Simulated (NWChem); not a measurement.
|  | SMILES | formula | geometry optimised at |
|---|---|---|---|
| A | [Cl][Cr]([SH])(=[S])=[NH] | CrNH2S2Cl | B3LYP/6-31G* (spherical d) |
| B | C=CCCO | C4H8O | PBE-D3(BJ)/def2-SVP |
| C | [O]=[Cr](=[O])([F])[SH] | CrHSO2F | PBE0/def2-SVP |
| D | [SnH2]([NH2])[Cl] | SnNH4Cl | PBE0/def2-SVP |

**Question.** Rank by dipole moment, lowest first, as NWChem gives it at LDA (Slater exchange, PW92)/def2-SVP; def2 core potentials past Kr. Flexible species stand in one conformer each, which need not be the lowest.

**Answer.** B (1.51 D), D (1.80 D), C (2.15 D), A (2.86 D)
